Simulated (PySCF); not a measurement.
Isomers of C2H4Si. All species are isolated molecules in the gas phase. Strings in code marks are SMILES.

Level of theory: PBE-D3(BJ)/def2-TZVP // ωB97X-D3(BJ)/def2-TZVP in PySCF. All candidates: neutral, multiplicity 1. 

```yaml
LUMO: -1.88 eV
HOMO: -5.34 eV
dipole_moment: 0.00 D
```

Q: Name which member has these values.
A. `C#C[SiH3]`
B. `C1=C[SiH2]1`
C. `C=C=[SiH2]`
D. `C1=[SiH]C1`

A: C, `C=C=[SiH2]`. The others give `C#C[SiH3]`: -1.02 eV, -7.11 eV, 0.34 D; `C1=[SiH]C1`: -2.04 eV, -5.09 eV, 1.08 D; `C1=C[SiH2]1`: -1.37 eV, -6.38 eV, 0.55 D
